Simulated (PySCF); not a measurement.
# Nuclear quadrupole coupling in `C=CN([SiH2]O[SiH3])C(C)C`

Species: C5H15NOSi2.
Geometry (GFN2-xTB, Å), atoms numbered from 1 in this order:
```
atom  x, y, z in Å
C1    -1.1258    2.8377   -0.9316
C2    -1.2937    1.5783   -0.5490
N3    -0.3084    0.6231   -0.4189
Si4    1.3552    1.0234   -0.6761
O5     2.2145   -0.3092   -0.3567
Si6    3.2652   -1.3601    0.2732
C7    -0.7310   -0.7180   -0.0362
C8    -1.6971   -1.3237   -1.0558
C9    -1.3157   -0.7379    1.3772
H10   -0.1646    3.2412   -1.1880
H11   -1.9678    3.5023   -0.9954
H12   -2.2906    1.2360   -0.3083
H13    1.6352    1.3118   -2.0828
H14    1.7952    2.0555    0.2627
H15    3.4673   -1.0299    1.6833
H16    2.6397   -2.6730    0.1155
H17    4.4993   -1.2365   -0.4968
H18    0.1752   -1.3280   -0.0324
H19   -2.6488   -0.7981   -1.0677
H20   -1.8851   -2.3656   -0.8085
H21   -1.2635   -1.2725   -2.0516
H22   -0.6117   -0.2868    2.0727
H23   -2.2518   -0.1866    1.4270
H24   -1.5030   -1.7637    1.6851
```

Field gradients from the PBE0/pcSseg-1 density (PySCF, non-relativistic), principal values in atomic units, ordered |Vxx| ≤ |Vyy| ≤ |Vzz|:

```tsv
atom	Vxx	Vyy	Vzz
N3	0.2751	0.6480	-0.9231
O5	-0.5174	-0.6125	1.1298
```

**Question.** Find the asymmetry η = (Vxx − Vyy)/Vzz and the couplings χ = eQV/h (234.96 MHz × Q in barn × V in au), with Q(14N) = 0.02044 b, Q(17O) = −0.0256 b.

**Answer.** 
```tsv
atom	environment	nucleus	η	χzz (MHz)	χxx (MHz)	χyy (MHz)
N3	silicon-bound nitrogen	14N	0.40	-4.433	1.321	3.112
O5	siloxane oxygen	17O	0.08	-6.80	3.11	3.68
```

The tensor is traceless: Vxx + Vyy + Vzz = 0.

**Question.** What is Vzz at O5 in SI units (1 au = 9.71736 × 10²¹ V/m²)?

**Answer.** 1.1298 au = 10.979 × 10²¹ V/m².

**Question.** And the gradient at the other heavy atoms, for which no coupling is worked out here?

**Answer.** 
| atom | environment | Vzz (au) | η |
| --- | --- | --- | --- |
| C1 | terminal =CH2 carbon | -0.096 | 0.86 |
| C2 | vinylic carbon bearing nitrogen | -0.320 | 0.64 |
| Si4 | oxygen-bound silicon | 0.571 | 0.76 |
| Si6 | oxygen-bound silicon | 0.584 | 0.04 |
| C7 | sp3 carbon bound to nitrogen | 0.275 | 0.37 |
| C8 | methyl carbon | 0.051 | 0.33 |
| C9 | methyl carbon | 0.046 | 0.30 |

Were the hydrogens deuterons (Q(2H) = 0.00286 b), χzz would run from 106 kHz (H14, H13, H16 and H15) to 234 kHz (H10).

Isolated species at its GFN2-xTB geometry (one conformer only). GFN2-xTB frequencies show an imaginary mode (37i cm⁻¹), so this geometry is no minimum at that level. GFN2-xTB bond lengths can be off by several hundredths of an ångström, more for odd bonds, and the gradients follow them. These gradients aren't converged with respect to the basis.

The PBE0/pcSseg-1 NMR shielding run behind this (24 atoms in its input) took 95 s on one thread of Arm Neoverse N1, with a peak memory of 1.1 GiB. The host was shared, so the time is rough.
